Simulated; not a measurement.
Pa IV, configuration [Hg] 5f2 6p5.75 6d0.25 (fractional occupations, a model configuration). Calculated with a radial shooting solver on a logarithmic mesh with Libxc functionals: scalar-relativistic Kohn-Sham, r2SCAN, spin-polarised, spherical densities, finite nucleus; open shells are filled with parallel spins first (spin-orbit coupling, left out, can overturn this in heavy ions); meta-GGA in the generalised Kohn-Sham scheme; Fermi nuclear charge, rms radius 5.6995 fm.

Local quantities along the radius. ELF = 1/(1 + alpha^2) is the electron localisation function; alpha = (tau - tau_W)/tau_unif compares the Pauli kinetic energy density with that of the uniform gas (summed over spins). tau is taken from the large components.

r (bohr)     ELF    alpha
0.0008696  1.000  0.02008
0.001179   0.999  0.02285
0.00161    0.999  0.02717
0.002182   0.999  0.03384
0.002957   0.998  0.04499
0.004008   0.996  0.06501
0.005432   0.989   0.1043
0.007361   0.965   0.1900
0.01006    0.862   0.4006
0.01363    0.576   0.8575
0.01847    0.344    1.381
0.02503    0.430    1.152
0.03393    0.682   0.6832
0.04598    0.728   0.6120
0.06232    0.470    1.062
0.08514    0.387    1.257
0.1154     0.674   0.6949
0.1564     0.589   0.8358
0.2119     0.306    1.506
0.2872     0.663   0.7126
0.3893     0.634   0.7600
0.5318     0.309    1.496
0.7207     0.625   0.7747
0.9768     0.512   0.9755
1.324      0.389    1.253
1.794      0.642   0.7475
2.431      0.494    1.012
3.322      0.067    3.736
4.502      0.002    21.39
6.101      0.000    135.1

On this mesh the ELF has minima near r = 0.018, 0.073, 0.21, 0.53, 1.1 bohr, which separate the shells, and maxima near 0.039 (0.74), 0.13 (0.70), 0.33 (0.72), 0.84 (0.64), 1.8 (0.64).

Time and hardware: the run behind this took 0.29 s (wall time) on one thread of Arm Neoverse V2. The host was shared with other jobs, which can slow a run.
